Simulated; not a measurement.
Single points on CdMe(OMe) (C2H6CdO).

```yaml
crystal:
  periodic: [false, false, false]
  atoms:
    - {symbol: Cd, position_ang: [0.293819, -0.281360, 0.509419]}
    - {symbol: C, position_ang: [-0.050781, -0.616746, 2.541143]}
    - {symbol: H, position_ang: [-1.095234, -0.919012, 2.703847]}
    - {symbol: H, position_ang: [0.145592, 0.298166, 3.118223]}
    - {symbol: H, position_ang: [0.607959, -1.416005, 2.911278]}
    - {symbol: O, position_ang: [0.758360, -0.035244, -1.394353]}
    - {symbol: C, position_ang: [-0.001302, 0.598893, -2.362582]}
    - {symbol: H, position_ang: [-0.976369, 0.105451, -2.567259]}
    - {symbol: H, position_ang: [0.547987, 0.603116, -3.324918]}
    - {symbol: H, position_ang: [-0.230041, 1.662733, -2.134806]}
basis:
  gaussian: {orbitals: def2-TZVP, initial_orbitals: start.molden}
hamiltonian: {xc: pbe0, dispersion: d4}
scf: {omitted_lower_state_checks: [starts]}
output: {forces: true, orbitals: {seedname: orbitals}}
```

The file start.molden holds the orbitals of an earlier run on this structure, at another level or in another basis.

```sh
$ dft run in.yaml --threads 4 --pin off --events-out ev --progress --plain --max-ram 3916MiB
```

Shortened log:

```
Functional definition: PBE0
  name "PBE0"
  cite "Adamo & Barone, J. Chem. Phys. 110, 6158 (1999) doi:10.1063/1.478522"
  cite "Perdew, Burke & Ernzerhof, Phys. Rev. Lett. 77, 3865 (1996) doi:10.1103/PhysRevLett.77.3865"
  parent pbe
  parameter a = 0.25
  parameter kappa = 0.804
  parameter beta = 0.06672455060314922
  exchange = (1 - a)*pbe_x(kappa = kappa, mu = beta*pi^2/3) + a*exact_x
  correlation = pbe_c(beta = beta)
these checks for a lower state are left out or cut short: starts
1195 factors; their error is unknown
mean field evaluation 1: about -8777.9058 eV, gradient 1.1e2 eV
mean field evaluation 2: about -8780.0514 eV, gradient 2.4e0 eV
mean field evaluation 4: about -8780.1409 eV, gradient 4.5e-1 eV
mean field evaluation 8: about -8780.1411 eV, gradient 2.5e-5 eV
mean field -8780.14108695 eV, -322.6642335520 hartree, gradient 2.5e-5 eV, S^2 0.000000; 0 other end points of the search recorded, 0 dependent functions left out
the calculation of the forces begins
reference -8780.14112400 eV, -322.6642349136 hartree; 23, 23 occupied and 146, 146 virtual orbitals, 1195 factors
Total energy: -8780.26990095 eV, -322.6689673791 hartree
Atom 0 at     0.293819    -0.281360     0.509419 Å, force    -0.033055     0.012495     0.022916 eV/Å
Atom 1 at    -0.050781    -0.616746     2.541143 Å, force    -0.051570    -0.058664     0.305230 eV/Å
Atom 2 at    -1.095234    -0.919012     2.703847 Å, force     0.278439     0.082758    -0.061732 eV/Å
Atom 3 at     0.145592     0.298166     3.118223 Å, force    -0.046088    -0.238918    -0.173026 eV/Å
Atom 4 at     0.607959    -1.416005     2.911278 Å, force    -0.172810     0.221238    -0.121545 eV/Å
Atom 5 at     0.758360    -0.035244    -1.394353 Å, force     0.125865    -0.087083     0.083783 eV/Å
Atom 6 at    -0.001302     0.598893    -2.362582 Å, force    -0.353392     0.294053    -0.433248 eV/Å
Atom 7 at    -0.976369     0.105451    -2.567259 Å, force     0.259097     0.084257     0.104638 eV/Å
Atom 8 at     0.547987     0.603116    -3.324918 Å, force    -0.089809    -0.034176     0.275361 eV/Å
Atom 9 at    -0.230041     1.662733    -2.134806 Å, force     0.083323    -0.275961    -0.002377 eV/Å
Dipole moment:    -0.212673     0.010923     0.382913 e Å
Checks for a lower state left out: starts
```

It took 4.5 s on 4 threads of Intel Xeon on a shared host.

The first input with `hamiltonian: {xc: {name: BHLYP}, dispersion: d4}`, `output: {orbitals: {seedname: orbitals}}` (abridged; 3.1 s):

```
Functional definition: BHLYP
mean field -8780.21653719 eV, -322.6670062971 hartree, gradient 1.8e-5 eV, S^2 0.000000
Total energy: -8780.40762712 eV, -322.6740287226 hartree
Checks for a lower state left out: starts
```

First input, but with `gaussian: {orbitals: def2-TZVPD, initial_orbitals: start.molden}`, `hamiltonian: {xc: pbe, dispersion: d4}`, `output: {orbitals: {seedname: orbitals}}` (abridged; 3.1 s):

```
Functional definition: PBE
mean field -8780.21033839 eV, -322.6667784955 hartree, gradient 1.2e-5 eV, S^2 0.000000
Total energy: -8780.36370931 eV, -322.6724147728 hartree
Checks for a lower state left out: starts
```

As the first input, with `hamiltonian: {xc: {name: r2SCANh}, dispersion: d4}`, `output: {orbitals: {seedname: orbitals}}` (abridged; 4.6 s):

```
Functional definition: r2SCANh
mean field -8783.79857425 eV, -322.7986437313 hartree, gradient 1.5e-5 eV, S^2 0.000000
Total energy: -8783.83829354 eV, -322.8001033881 hartree
Checks for a lower state left out: starts
```

As the first input, with `gaussian: {orbitals: def2-TZVPD, initial_orbitals: start.molden}`, `hamiltonian: {xc: r2scan, dispersion: d4}`, `output: {orbitals: {seedname: orbitals}}` (abridged; 4.9 s):

```
Functional definition: r2SCAN
mean field -8784.51475726 eV, -322.8249629714 hartree, gradient 1.3e-5 eV, S^2 0.000000
Total energy: -8784.55201293 eV, -322.8263320919 hartree
Checks for a lower state left out: starts
```

First input, but with `correlation: {method: ccsd_t}`, `output: {orbitals: {seedname: orbitals}}` and without the key `hamiltonian` (abridged; 88 s):

```
Functional definition: HF
mean field -8734.43381165 eV, -320.9845221664 hartree, gradient 5.6e-6 eV, S^2 0.000000
3 core orbitals not correlated: weight in the atoms' cores, before any rotation towards them, 1.000 or more for the frozen orbitals, at most 0.000 for the correlated occupied ones
second order -30.05539128 eV of doubles, -0.00000000 eV of singles
cycle   1  -29.26166812 eV  change    7.9e-1 eV  update   1.3e-1
cycle   2  -29.93720404 eV  change   -6.8e-1 eV  update   4.0e-2
cycle   3  -30.11172845 eV  change   -1.7e-1 eV  update   2.5e-2
cycle   4  -30.09919080 eV  change    1.3e-2 eV  update   8.8e-3
cycle   5  -30.08737356 eV  change    1.2e-2 eV  update   4.6e-3
cycle   6  -30.09080666 eV  change   -3.4e-3 eV  update   1.6e-3
cycle   7  -30.09085763 eV  change   -5.1e-5 eV  update   5.9e-4
cycle   8  -30.09038392 eV  change    4.7e-4 eV  update   2.2e-4
cycle   9  -30.09041400 eV  change   -3.0e-5 eV  update   9.8e-5
cycle  10  -30.09053003 eV  change   -1.2e-4 eV  update   3.8e-5
cycle  11  -30.09046491 eV  change    6.5e-5 eV  update   1.6e-5
cycle  12  -30.09047542 eV  change   -1.1e-5 eV  update   6.6e-6
perturbative correction -0.91184801 eV, -0.0335097964 hartree
Total energy: -8765.43613509 eV, -322.1238365384 hartree
Checks for a lower state left out: starts
```

As the first input, with `hamiltonian: {xc: {name: B3LYP}, dispersion: d4}`, `output: {orbitals: {seedname: orbitals}}` (abridged; 3.3 s):

```
Functional definition: B3LYP
mean field -8787.08426939 eV, -322.9193908004 hartree, gradient 1.1e-5 eV, S^2 0.000000
Total energy: -8787.33287007 eV, -322.9285267069 hartree
Checks for a lower state left out: starts
```

Geometry: PBE0-D4/def2-SVP.

In the def2 sets Cd takes a core potential; there is no spin–orbit coupling. B3LYP takes the VWN-RPA correlation. Correlated methods freeze 3 core orbitals; core or outer-core shells of Cd are correlated, in sets that lack core-valence functions.
